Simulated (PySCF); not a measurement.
Screening by computed properties: pick the candidate that meets the target.

Species are written as SMILES; each is one conformer at its optimised geometry, gas phase, non-relativistic unless stated. Electronic properties by PySCF.

Dipoles, sizes and rotational constants follow the conformer. The torsions of the flexible species, by atom-mapped SMILES:
- `[CH3:1][O:2][C:3](=[O:4])[C:5]([F:6])=[C:7]([F:8])[F:9]`: C1–O2–C3–O4 0°, O2–C3–C5–F6 0°
- `[OH:1][c:2]1[cH:3][cH:4][cH:5][cH:6][c:7]1[Cl:8]`: H–O1–C2–C3 180°
- `[CH3:1]/[CH:2]=[C:3]([CH:4]=[O:5])/[CH:6]=[CH:7]\[CH:8]=[O:9]`: C2–C3–C4–O5 167°, C2–C3–C6–C7 37°, C6–C7–C8–O9 -160°
- `[CH3:1][P:2]([C:3]([F:4])([F:5])[F:6])[C:7]([F:8])([F:9])[F:10]`: C1–P2–C3–F4 42°, C1–P2–C7–F8 -42°
- `[CH3:1][Si@:2]([OH:3])([SiH3:4])[SiH2:5][NH2:6]`: C1–Si2–Si5–N6 93°, H–O3–Si2–C1 54°, H–N6–Si5–Si2 49°, H–N6–Si5–Si2 -173°

Task: Wanted: lowest singlet excitation below 4 eV (TDDFT CAM-B3LYP/def2-SVPD) and HOMO–LUMO gap below 10 eV (CAM-B3LYP/def2-SVPD), at GFN2-xTB geometries. Which candidate meets both?
A. `c1c(c(ccc1)Cl)O`
B. `O=CC(=C\C)/C=C\C=O`
C. `CP(C(F)(F)F)C(F)(F)F`
D. `COC(=O)C(F)=C(F)F`

Result: B. Computed values:
```csv
species,lowest singlet excitation,HOMO–LUMO gap
O=CC(=C\C)/C=C\C=O,3.70 eV,7.42 eV
c1c(c(ccc1)Cl)O,5.18 eV,8.47 eV
COC(=O)C(F)=C(F)F,5.43 eV,9.08 eV
CP(C(F)(F)F)C(F)(F)F,6.97 eV,10.55 eV
```

Task: Wanted: static isotropic polarisability above 80 au (CAM-B3LYP/def2-SVPD) and dipole moment above 2.3 D (CAM-B3LYP/def2-SVPD), at GFN2-xTB geometries. Which candidate meets both?
A. `CP(C(F)(F)F)C(F)(F)F`
B. `c1c(c(ccc1)Cl)O`
C. `O=CC(=C\C)/C=C\C=O`
D. `COC(=O)C(F)=C(F)F`

Result: C. Computed values:
```csv
species,static isotropic polarisability,dipole moment
COC(=O)C(F)=C(F)F,59.9 au,1.89 D
CP(C(F)(F)F)C(F)(F)F,66.6 au,2.67 D
c1c(c(ccc1)Cl)O,85.5 au,1.11 D
O=CC(=C\C)/C=C\C=O,94.2 au,3.82 D
```

Task: Wanted: electronic spatial extent ⟨r²⟩ about the centre of nuclear charge between 1200 bohr² and 1400 bohr² (CAM-B3LYP/def2-SVPD) and lowest triplet excitation (Tamm–Dancoff) above 3.9 eV (TDA CAM-B3LYP/def2-SVPD), at GFN2-xTB geometries. Which candidate meets both?
A. `FC(F)(P(C)C(F)(F)F)F`
B. `C(C=O)(=C/C)\C=C/C=O`
C. `C[Si@](O)([SiH3])[SiH2]N`
D. `COC(=O)C(F)=C(F)F`
E. `c1(O)ccccc1Cl`

Result: C. Computed values:
```csv
species,electronic spatial extent ⟨r²⟩ about the centre of nuclear charge,lowest triplet excitation (Tamm–Dancoff)
c1(O)ccccc1Cl,1063 bohr²,4.04 eV
COC(=O)C(F)=C(F)F,1288 bohr²,3.81 eV
C[Si@](O)([SiH3])[SiH2]N,1365 bohr²,4.79 eV
FC(F)(P(C)C(F)(F)F)F,1442 bohr²,5.41 eV
C(C=O)(=C/C)\C=C/C=O,1476 bohr²,2.95 eV
```

Timing: 5 timed runs behind this (TDDFT CAM-B3LYP/def2-SVPD; inputs of 12 to 17 atoms) needed 38 s to 2.3 min of wall time each (median 62 s), on one thread of Arm Neoverse N1 or Arm Neoverse V2 (where recorded). Some hosts were shared with other jobs.
